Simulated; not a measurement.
Species: Cm71+. Configuration: [Ar] 3d7 (the NIST ground configuration). Calculated with a radial shooting solver on a logarithmic mesh with Libxc functionals: scalar-relativistic Kohn-Sham, exchange-only LDA, spin-polarised, spherical densities, point nucleus; open shells are filled with parallel spins first (spin-orbit coupling, left out, can overturn this in heavy ions).

Unscreened Slater integrals over Kohn-Sham orbitals (eV). They are taken over the spin-up orbitals.

integral,value
"F0(3d,3d)",197.69
"F2(3d,3d)",101.97
"F4(3d,3d)",65.909
"F0(3d,3p)",184.61
"F2(3d,3p)",88.608
"G1(3d,3p)",95.189
"G3(3d,3p)",63.578
"F0(3d,3s)",187.47
"G2(3d,3s)",78.833
"F0(3p,3p)",177.30
"F2(3p,3p)",88.153
"F0(3p,3s)",179.29
"G1(3p,3s)",116.90
"F0(3s,3s)",181.77

Derived for the open shells (J is the average intra-shell exchange parameter used in DFT+U). 3d: Racah B = F2/49 - 5 F4/441 = 1.334 eV, C = 35 F4/441 = 5.231 eV, C/B = 3.92, F4/F2 = 0.646, J = (F2 + F4)/14 = 11.99 eV.

The run behind this took 0.19 s (wall time) on one thread (processor not recorded).
